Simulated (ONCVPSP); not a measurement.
# PBE ONCV dataset for Np (Z = 93), scalar-relativistic all-electron reference.

ONCVPSP 4.0.1 input, shortened (lines: element, Z, core and valence counts, functional; n l f; lmax; l rc ep ncon nbas qcut; lloc lpopt rc5 dvloc0; l nproj debl; icmod fcfact rcfact), PBE, scalar-relativistic:

```
  Np 93.00   12    6        4      upf
    1    0    2.00
    2    0    2.00
    2    1    6.00
    3    0    2.00
    3    1    6.00
    3    2   10.00
    4    0    2.00
    4    1    6.00
    4    2   10.00
    4    3   14.00
    5    0    2.00
    5    1    6.00
    5    2   10.00
    5    3    4.00
    6    0    2.00
    6    1    6.00
    6    2    1.00
    7    0    2.00
    3
    0    2.35    0.00    3    7    6.30
    1    2.60    0.00    4    7    5.00
    2    1.45    0.00    3    8   11.20
    3    1.45    0.00    5    9   10.70
    3    5    1.45    0.00
    0    2    3.50
    1    2    3.00
    2    3    0.60
    3    0    3.60
    3    4.50    1.30
```

All-electron outer shells of the reference configuration (PBE, scalar-relativistic, ld1.x):

| shell | level (eV) | outermost node (bohr) | outermost maximum (bohr) |
| --- | --- | --- | --- |
| 5p | -217.36 | 0.40 | 0.69 |
| 5d | -104.66 | 0.42 | 0.78 |
| 6s | -49.96 | 0.76 | 1.32 |
| 6p | -23.99 | 0.87 | 1.58 |
| 7s | -4.30 | 1.71 | 3.42 |
| 5f | -4.27 | 0.43 | 1.02 |
| 6d | -2.26 | 1.05 | 2.35 |

Task: Does the generator finish with these settings?

Result: Yes, a potential is produced and its reference levels are reproduced.

Task: Estimate the cutoffs (Ha) at which the residual kinetic energy of the hardest occupied pseudo-wave falls to 1 and 0.1 mHa per electron.

Result: 50 Ha and 57 Ha.

Task: What does a ghost test show?

Result: Ghosts flagged at negative energy: s at -217.5 eV, p at -16.9 eV; no localised positive-energy state flagged. A true bound ghost makes a file unfit for plane-wave use.

Its largest configuration-test error is -10 meV (5d10 5f4 6s2 6p6 6d1 7s0). 1 of 4 tests not solved or not reliable.

Timing: the ONCVPSP run behind this took 10 s on one thread (processor not recorded).
